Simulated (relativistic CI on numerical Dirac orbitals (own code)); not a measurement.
## Electric-dipole lines of Rg LIII

These numbers are calculated, not measured: Dirac-Coulomb-Breit CI, orbitals from a KLI potential per configuration, QED by a radiative potential, unscaled Slater integrals (own radial code, finite nucleus).

CI space (outside the closed core [Ar] 3d10): 4s2 4p6 4d10 4f13, 4s2 4p6 4d9 4f14, 4s2 4p6 4d10 4f12 5s, 4s2 4p6 4d10 4f11 5s2, 4s2 4p6 4d10 4f12 5p, 4s2 4p5 4d10 4f14, 4s2 4p6 4d10 4f11 5s 5p, 4s2 4p6 4d9 4f13 5s, 4s2 4p6 4d10 4f12 5d, 4s2 4p6 4d9 4f12 5s2, 4s2 4p6 4d10 4f11 5s 5d, 4s2 4p6 4d8 4f14 5s, 4s 4p6 4d10 4f14, 4s2 4p6 4d10 4f12 5f, 4s2 4p6 4d9 4f13 5p, 4s2 4p6 4d8 4f14 5p. Levels of other configurations are missing.

```csv
λ vac (Å),Lower,Upper,A (s⁻¹),log gf,S velocity/length
23.503,4s2 4p6 4d10 4f12 5s 2H_11/2 [4],4s2 4p6 4d9 4f13 5s 2G°_9/2 [144],8.01e+12,0.82,0.91
23.535,4s2 4p6 4d10 4f12 5s 4H_13/2 [3],4s2 4p6 4d9 4f13 5s 4G°_11/2 [140],7.49e+12,0.87,0.90
23.570,4s2 4p6 4d10 4f12 5s 2F_7/2 [6],4s2 4p6 4d9 4f13 5s 2D°_5/2 [145],5.60e+12,0.45,0.92
23.581,4s2 4p6 4d10 4f12 5s 4F_9/2 [5],4s2 4p6 4d9 4f13 5s 4D°_7/2 [142],4.98e+12,0.52,0.91
23.918,4s2 4p6 4d10 4f13 2F°_7/2 [1],4s2 4p6 4d9 4f14 2D_5/2 [27],4.67e+12,0.38,0.94
24.514,4s2 4p6 4d10 4f12 5s 4F_9/2 [5],4s2 4p6 4d9 4f13 5s 4F°_9/2 [125],3.10e+12,0.45,1.01
28.182,4s2 4p6 4d10 4f12 5p 2I°_13/2 [29],4s2 4p6 4d10 4f12 5d 2K_15/2 [171],5.42e+12,1.01,1.03
31.891,4s2 4p6 4d10 4f12 5s 4H_13/2 [3],4s2 4p6 4d10 4f12 5p 4H°_13/2 [58],2.12e+12,0.66,1.00
31.931,4s2 4p6 4d10 4f12 5s 4F_9/2 [5],4s2 4p6 4d10 4f12 5p 4G°_11/2 [60],2.03e+12,0.57,1.05
31.965,4s2 4p6 4d10 4f12 5s 2D_5/2 [7],4s2 4p6 4d10 4f12 5p 2F°_7/2 [63],3.12e+12,0.58,1.04
32.077,4s2 4p6 4d10 4f12 5s 2H_11/2 [4],4s2 4p6 4d10 4f12 5p 4H°_13/2 [58],1.32e+12,0.45,1.06
32.144,4s2 4p6 4d10 4f12 5s 4F_9/2 [5],4s2 4p6 4d10 4f12 5p 2G°_9/2 [56],1.76e+12,0.44,1.00
32.162,4s2 4p6 4d10 4f12 5s 2G_9/2 [13],4s2 4p6 4d10 4f12 5p 2I°_11/2 [73],2.75e+12,0.71,1.06
32.225,4s2 4p6 4d10 4f12 5s 2H_9/2 [23],4s2 4p6 4d10 4f12 5p 2I°_11/2 [97],3.45e+12,0.81,1.07
32.226,4s2 4p6 4d10 4f12 5s 4H_13/2 [3],4s2 4p6 4d10 4f12 5p 4I°_15/2 [53],3.46e+12,0.94,1.07
32.235,4s2 4p6 4d10 4f12 5s 4H_11/2 [10],4s2 4p6 4d10 4f12 5p 4I°_13/2 [67],3.45e+12,0.88,1.07
32.309,4s2 4p6 4d10 4f12 5s 2H_11/2 [4],4s2 4p6 4d10 4f12 5p 4G°_11/2 [55],1.37e+12,0.41,1.01
32.329,4s2 4p6 4d10 4f12 5s 4F_9/2 [5],4s2 4p6 4d10 4f12 5p 4G°_11/2 [55],1.45e+12,0.44,1.05
32.344,4s2 4p6 4d10 4f12 5s 2I_13/2 [18],4s2 4p6 4d10 4f12 5p 2K°_15/2 [81],3.43e+12,0.93,1.08
32.356,4s2 4p6 4d10 4f12 5s 2H_11/2 [4],4s2 4p6 4d10 4f12 5p 2G°_9/2 [54],2.77e+12,0.64,0.96
```

Terms are leading LS components. Brackets give the number of a level in order of energy, since labels repeat. The list gives strong lines, with weight on those to low levels, among the lowest 200 of 1940 levels, so that lines to higher ones, which can be the strongest, are missing. Levels whose partners in the same complex of configurations lie outside the list can be far off, and so can their lines. Rates are taken at the computed energies, electric ones in the length gauge. A velocity-to-length ratio far from 1 marks an uncertain rate.

At this charge energies of transitions that change n are usually good to better than 1 %, and those within a shell (Δn = 0) to a few per cent.

From the table, what is the radiative lifetime of 4s2 4p6 4d10 4f12 5p 4H°_13/2?

The listed rates from this level add up to about 3.44e+12 s⁻¹, 100 % of its decay; with all channels τ = 2.91e-13 s.

LS names give the leading component of a level, which can be under half, so a name can repeat, a term be missing and a line seem to break the LS rules.

The run behind this needed 1.7 s of wall time on one thread (processor not recorded).
